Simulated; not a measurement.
Ionisation ladder of technetium, from Tc to Tc21+. Each ion is in the ground configuration listed by NIST, and IE = E(next ion) - E(this ion). All-electron calculation, non-relativistic Kohn-Sham, TPSS, spin-polarised, spherical densities, point nucleus; open shells are filled with parallel spins first (spin-orbit coupling, left out, can overturn this in heavy ions); meta-GGA in the generalised Kohn-Sham scheme; relativity is left out, which matters for an element this heavy. Program: a radial shooting solver on a logarithmic mesh with Libxc functionals.

[
 {"species": "Tc", "configuration": "[Kr] 4d5 5s2", "E (hartree)": "-4206.66973", "IE, Delta-SCF (eV)": "6.491", "<r> HOMO (bohr)": "3.65", "IE, NIST (eV)": "7.119", "kind": "exp.", "error (eV)": "-0.629"},
 {"species": "Tc+", "configuration": "[Kr] 4d5 5s1", "E (hartree)": "-4206.43120", "IE, Delta-SCF (eV)": "14.756", "<r> HOMO (bohr)": "3.05", "IE, NIST (eV)": "15.260", "kind": "semi-emp.", "error (eV)": "-0.504"},
 {"species": "Tc2+", "configuration": "[Kr] 4d5", "E (hartree)": "-4205.88894", "IE, Delta-SCF (eV)": "30.337", "<r> HOMO (bohr)": "1.58", "IE, NIST (eV)": "29.550", "kind": "semi-emp.", "error (eV)": "+0.787"},
 {"species": "Tc3+", "configuration": "[Kr] 4d4", "E (hartree)": "-4204.77409", "IE, Delta-SCF (eV)": "43.701", "<r> HOMO (bohr)": "1.49", "IE, NIST (eV)": "41", "kind": "theory", "error (eV)": "+2.701"},
 {"species": "Tc4+", "configuration": "[Kr] 4d3", "E (hartree)": "-4203.16811", "IE, Delta-SCF (eV)": "58.129", "<r> HOMO (bohr)": "1.42", "IE, NIST (eV)": "57", "kind": "theory", "error (eV)": "+1.129"},
 {"species": "Tc5+", "configuration": "[Kr] 4d2", "E (hartree)": "-4201.03190", "IE, Delta-SCF (eV)": "73.460", "<r> HOMO (bohr)": "1.36", "IE, NIST (eV)": "72", "kind": "theory", "error (eV)": "+1.460"},
 {"species": "Tc6+", "configuration": "[Kr] 4d1", "E (hartree)": "-4198.33228", "IE, Delta-SCF (eV)": "89.571", "<r> HOMO (bohr)": "1.31", "IE, NIST (eV)": "88", "kind": "theory", "error (eV)": "+1.571"},
 {"species": "Tc7+", "configuration": "[Kr]", "E (hartree)": "-4195.04060", "IE, Delta-SCF (eV)": "151.33", "<r> HOMO (bohr)": "1.10", "IE, NIST (eV)": "150", "kind": "theory", "error (eV)": "+1.3"},
 {"species": "Tc8+", "configuration": "[Ar] 3d10 4s2 4p5", "E (hartree)": "-4189.47938", "IE, Delta-SCF (eV)": "170.61", "<r> HOMO (bohr)": "1.08", "IE, NIST (eV)": "169", "kind": "theory", "error (eV)": "+1.6"},
 {"species": "Tc9+", "configuration": "[Ar] 3d10 4s2 4p4", "E (hartree)": "-4183.20946", "IE, Delta-SCF (eV)": "189.88", "<r> HOMO (bohr)": "1.06", "IE, NIST (eV)": "190", "kind": "theory", "error (eV)": "0.0"},
 {"species": "Tc10+", "configuration": "[Ar] 3d10 4s2 4p3", "E (hartree)": "-4176.23135", "IE, Delta-SCF (eV)": "216.50", "<r> HOMO (bohr)": "1.03", "IE, NIST (eV)": "214", "kind": "theory", "error (eV)": "+2.5"},
 {"species": "Tc11+", "configuration": "[Ar] 3d10 4s2 4p2", "E (hartree)": "-4168.27499", "IE, Delta-SCF (eV)": "237.48", "<r> HOMO (bohr)": "1.02", "IE, NIST (eV)": "239", "kind": "theory", "error (eV)": "-1.5"},
 {"species": "Tc12+", "configuration": "[Ar] 3d10 4s2 4p1", "E (hartree)": "-4159.54786", "IE, Delta-SCF (eV)": "258.32", "<r> HOMO (bohr)": "1.00", "IE, NIST (eV)": "262.1", "kind": "semi-emp.", "error (eV)": "-3.8"},
 {"species": "Tc13+", "configuration": "[Ar] 3d10 4s2", "E (hartree)": "-4150.05484", "IE, Delta-SCF (eV)": "308.26", "<r> HOMO (bohr)": "0.951", "IE, NIST (eV)": "311", "kind": "theory", "error (eV)": "-2.7"},
 {"species": "Tc14+", "configuration": "[Ar] 3d10 4s1", "E (hartree)": "-4138.72645", "IE, Delta-SCF (eV)": "333.22", "<r> HOMO (bohr)": "0.938", "IE, NIST (eV)": "338.6", "kind": "semi-emp.", "error (eV)": "-5.3"},
 {"species": "Tc15+", "configuration": "[Ar] 3d10", "E (hartree)": "-4126.48078", "IE, Delta-SCF (eV)": "608.27", "<r> HOMO (bohr)": "0.388", "IE, NIST (eV)": "604", "kind": "theory", "error (eV)": "+4.3"},
 {"species": "Tc16+", "configuration": "[Ar] 3d9", "E (hartree)": "-4104.12738", "IE, Delta-SCF (eV)": "662.21", "<r> HOMO (bohr)": "0.381", "IE, NIST (eV)": "655", "kind": "theory", "error (eV)": "+7.2"},
 {"species": "Tc17+", "configuration": "[Ar] 3d8", "E (hartree)": "-4079.79145", "IE, Delta-SCF (eV)": "717.53", "<r> HOMO (bohr)": "0.375", "IE, NIST (eV)": "713", "kind": "theory", "error (eV)": "+4.5"},
 {"species": "Tc18+", "configuration": "[Ar] 3d7", "E (hartree)": "-4053.42274", "IE, Delta-SCF (eV)": "774.12", "<r> HOMO (bohr)": "0.368", "IE, NIST (eV)": "773", "kind": "theory", "error (eV)": "+1.1"},
 {"species": "Tc19+", "configuration": "[Ar] 3d6", "E (hartree)": "-4024.97447", "IE, Delta-SCF (eV)": "831.82", "<r> HOMO (bohr)": "0.363", "IE, NIST (eV)": "829", "kind": "theory", "error (eV)": "+2.8"},
 {"species": "Tc20+", "configuration": "[Ar] 3d5", "E (hartree)": "-3994.40551", "IE, Delta-SCF (eV)": "909.17", "<r> HOMO (bohr)": "0.354", "IE, NIST (eV)": "904", "kind": "theory", "error (eV)": "+5.2"},
 {"species": "Tc21+", "configuration": "[Ar] 3d4", "E (hartree)": "-3960.99398", "IE, Delta-SCF (eV)": "971.45", "<r> HOMO (bohr)": "0.348", "IE, NIST (eV)": "968", "kind": "theory", "error (eV)": "+3.4"}
]

Reference values: NIST Atomic Spectra Database (exp. = measured, semi-emp. = semi-empirical, theory = theoretical value adopted there). The ionisation energy per charge of the ion left behind rises most, in proportion, at Tc15+ ([Ar] 3d10), from 22.215 to 38.017 eV. Against the entries that are not theoretical the mean signed error is -2.5 % and the largest -8.8 %. Relativity is left out here, which matters for elements this heavy. Open shells are spherical and high-spin; term and fine-structure splittings are not resolved.

Timing: 23 timed runs behind this took 0.1 to 3.5 s of wall time each (median 0.16 s), on one thread (processor not recorded).
